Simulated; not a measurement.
Am73+, configuration [Ar] 3d4.

Calculated with a radial shooting solver on a logarithmic mesh with Libxc functionals: Dirac Kohn-Sham, LDA (Slater exchange, Perdew-Wang correlation), spin-unpolarised, spherical densities, finite nucleus; open shells fill j = l - 1/2 first; Fermi nuclear charge, rms radius 5.9048 fm.

Energy parts (Ry):
total: -48955.0420
kinetic: 63368.9970
electron-nucleus: -117248.9792
Hartree: 5468.0939
exchange-correlation: -543.1538

Orbitals (lengths in bohr, moments of r in powers of bohr):
orbital  occ.  eigenvalue (Ry)       <r^4>  small-component weight
1s1/2       2        -9617.587   1.654e-07                1.37e-01
2s1/2       2        -2157.367  0.00002150                3.28e-02
2p1/2       2        -2103.222  0.00001210                3.30e-02
2p3/2       4        -1769.721  0.00002383                2.76e-02
3s1/2       2        -822.0630   0.0006506                1.23e-02
3p1/2       2        -799.9136   0.0005339                1.23e-02
3p3/2       4        -713.9791   0.0008378                1.08e-02
3d3/2       4        -682.8153   0.0004898                1.06e-02
3d5/2       0        -664.8496   0.0005560                1.02e-02
4s1/2       0        -424.1646    0.007913                6.13e-03
4p1/2       0        -414.5005    0.007334                6.07e-03
4p3/2       0        -381.8446     0.01019                5.55e-03

The highest occupied level is 3d3/2 at -9290.2 eV. The electron density at the nucleus is 7.783e+06 e/bohr^3.

Time and hardware: the calculation behind this took 0.05 s (wall time) on one thread (processor not recorded).
